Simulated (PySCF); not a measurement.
## Excitation energy of At by level of theory

At [Xe] 4f14 5d10 6s2 6p5 (2P) → At [Xe] 4f14 5d10 6s2 6p4 6d1 (high-spin determinant), as a difference of total energies. Computed with PySCF 2.14 in aug-cc-pVTZ-PP with one added diffuse shell each of d, f type with ECP60MDF (6s5p5d3f, 67 functions), with scalar relativity through the core potential. Correlated levels: valence: 5s2 5p6 5d10 frozen. The calculations carry no spin-orbit coupling.

```
           method  excitation energy (eV)
              UHF                   7.110
              LDA                   7.744
              PBE                   7.431
             PBE0                   7.556
           r2SCAN                   7.599
          r2SCAN0                   7.669
        BHandHLYP                   7.763
           M06-2X                   7.596
            TPSSh                   7.596
    MP2 (valence)                   7.616
SCS-MP2 (valence)                   7.701
```

**Question.** How much does correlation contribute at MP2 (valence)?

**Answer.** 7.616 − (7.110) = 0.506 eV, measured against UHF.

Spin-orbit coupling is strong in these open shells (close to jj coupling). The scalar numbers leave it out and a first-order estimate fails, so it can dominate the gap to the real levels.

The promoted electron is Rydberg-like, and one or two diffuse shells describe it only roughly, which tends to raise the upper state.

One determinant can mix LS terms or lose the atom's symmetry, so its energy needn't be that of a pure term.
